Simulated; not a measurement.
CH8AlNSi, SMILES `C[NH][AlH][SiH3]`, relaxed with RKS PBE-D4/def2-SVP from a rough embedded geometry. The force threshold is 0.03 eV/Å; the program also tests the step.

Charge 0, multiplicity 1.

Start:

```xyz
12

C     0.081   -1.776    0.618
N    -1.127   -1.209    0.087
Al   -0.655    0.248   -1.033
Si    0.675    2.066   -0.238
H     0.649   -1.073    1.279
H    -0.229   -2.674    1.331
H     0.735   -2.238   -0.157
H    -1.647   -0.810    0.853
H    -1.080    0.211   -2.634
H     1.884    1.544    0.301
H    -0.160    2.683    0.881
H     0.873    3.028   -1.288
```

Question: By how much does the energy fall, and how many steps does the optimiser take? (Best estimate.)

Answer: The calculation gave: 110.18 kJ/mol, in 22 steps, 4 of them rejected.

Question: Which bonds change most? (Estimate.)

Answer: The calculation gave: N2–Al3 from 1.898 to 1.795 Å; Si4–H10 from 1.422 to 1.511 Å; C1–H6 from 1.188 to 1.115 Å; Si4–H12 from 1.438 to 1.509 Å.

Question: Give the relaxed structure. (Best estimate.)

Answer: Computed: 
```xyz
12

C     0.024   -1.672    0.937
N    -0.912   -1.167   -0.054
Al   -0.927    0.397   -0.934
Si    0.875    1.994   -0.440
H    -0.456   -1.864    1.925
H     0.514   -2.622    0.622
H     0.834   -0.933    1.109
H    -1.664   -1.839   -0.245
H    -2.140    0.606   -1.956
H     2.154    1.312   -0.013
H     0.491    2.931    0.681
H     1.208    2.857   -1.632
```
